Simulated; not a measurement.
The bismuth ion Bi21+, configuration [Kr] 4d10 4f14 5s2.

All-electron calculation, Dirac Kohn-Sham, LDA (Slater exchange, VWN5 correlation), spin-unpolarised, spherical densities, finite nucleus; Fermi nuclear charge, rms radius 5.5211 fm. Program: a radial shooting solver on a logarithmic mesh with Libxc functionals.

Energy parts (hartree):
part                       energy
total                 -21393.7893
kinetic                25002.5628
electron-nucleus      -53060.1262
Hartree                 7031.6541
exchange-correlation    -367.8801

Orbitals (lengths in bohr, moments of r in powers of bohr; <r^-3> diverges for s and p1/2; r(90%) holds 90 % of the orbital's charge):
orbital	occ.	eigenvalue (hartree)	<r^-3>	r(90%)	small-component weight
1s1/2	2	-3340.592	-	0.0290	1.00e-01
2s1/2	2	-615.1846	-	0.103	2.32e-02
2p1/2	2	-592.3408	-	0.0902	2.33e-02
2p3/2	4	-507.1389	24420	0.102	2.05e-02
3s1/2	2	-162.2841	-	0.252	7.84e-03
3p1/2	2	-151.8682	-	0.243	7.80e-03
3p3/2	4	-132.7578	5804	0.266	6.96e-03
3d3/2	4	-115.5293	1022	0.240	6.85e-03
3d5/2	6	-111.4663	829.8	0.246	6.63e-03
4s1/2	2	-50.93293	-	0.538	2.75e-03
4p1/2	2	-46.37593	-	0.545	2.66e-03
4p3/2	4	-41.59300	1462	0.592	2.34e-03
4d3/2	4	-34.12320	236.5	0.609	2.15e-03
4d5/2	6	-33.21761	187.9	0.623	2.06e-03
4f5/2	6	-23.47109	43.34	0.654	1.74e-03
4f7/2	8	-23.25404	41.13	0.661	1.71e-03
5s1/2	2	-22.11141	-	1.06	9.59e-04

The highest occupied level is 5s1/2 at -601.68 eV. Summed over all electrons, <r^2> = 8.201 bohr^2, which gives a Langevin (diamagnetic) susceptibility term of -6.49 x 10^-6 cm^3/mol.

Cost: the run behind this took 0.12 s on one thread of Intel Xeon Platinum 8375C. The host was shared with other jobs.
